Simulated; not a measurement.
Frontier orbitals of CH₉SbSi₂ (`C[SiH]([SiH3])[SbH2]`).

The species carries charge 0 and has multiplicity 1. Correlated methods include outer-core shells of Sb, which these sets cover unevenly. Sb takes the def2 core potential. The geometry is a stationary point of PBE0-D4/def2-TZVP. Basis def2-TZVPP.

Orbital energies of one run (eV). Highest occupied ones, from the top: -6.69, -8.03, -8.27, -8.96, -9.32, -9.57, -9.82, -11.42, -11.45, -12.94, -14.80, -15.94, -19.36, -34.92. Empty: -0.78, -0.44, -0.03, 0.23, 0.83, 0.89.

Question: Which functional gave them?
A. revPBE
B. r2SCAN
C. B3LYP
D. BHLYP

Answer: C. HOMO energies: B3LYP -6.69, BHLYP -7.67, revPBE -5.89, r2SCAN -6.15 eV.

B3LYP here is the variant with VWN-RPA as its local correlation; programs differ in this.

Wall-clock times of runs on this molecule (13 atoms): PBE0-D4/def2-TZVPP single point, 8 s; PBE0-D4/def2-TZVP vibrational analysis, 5.2 min. They ran on 4 threads of Arm Neoverse N1 (where recorded). Some hosts were shared, and the program was a development build.
